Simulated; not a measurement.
Calculated with an electronic-structure code (gas phase, PBE0-D4/def2-TZVP geometries, no zero-point term in ΔE). CCSD(T)/CBS adds triple-zeta CCSD(T) − MP2 to the extrapolated MP2 energy (def2 sets, frozen cores). This one scheme is used for every species. Each species was taken in one conformer, which may not be the lowest.

Consider the ligand exchange at the Si–S bond: `C[Si@@H](Cl)S[Si@@H](F)Cl` + CH₃SH → `CS[SiH](F)Cl` + `C[SiH](S)Cl`.

| species | CCSD(T)/CBS(def2) energy (Eh) |
| --- | --- |
| `C[Si@@H](Cl)S[Si@@H](F)Cl` | -2036.59767 |
| CH₃SH | -438.22835 |
| `CS[SiH](F)Cl` | -1287.03339 |
| `C[SiH](S)Cl` | -1187.79090 |

Problem. Work out ΔE.

Solution. ΔE = (-1287.03339) + (-1187.79090) − (-2036.59767) − (-438.22835) = 0.00173 Eh = +1.1 kcal/mol.

Largest T1 diagnostic among the species: 0.011.

The D4 term adds +1.6 kcal/mol with B3LYP and +1.0 kcal/mol with PBE0; it sums over pairs of atoms, weighted by their polarisabilities, and B3LYP, whose exchange is more repulsive, gets the larger term. In def2-TZVPP, CCSD(T) changes the Hartree–Fock value by +0.9 kcal/mol (the triples alone add +0.2 kcal/mol) and MP2 changes it by +1.2 kcal/mol.

B3LYP here is the variant with VWN-RPA as its local correlation; programs differ in this.

Wall-clock times of runs on species here: PBE0-D4/def2-TZVP vibrational analysis (3 runs), 7.5 s to 2.3 min each. They ran on 2 to 4 threads of Arm Neoverse V1 or Intel Xeon 6975P-C (where recorded). Some shared hosts; development build.
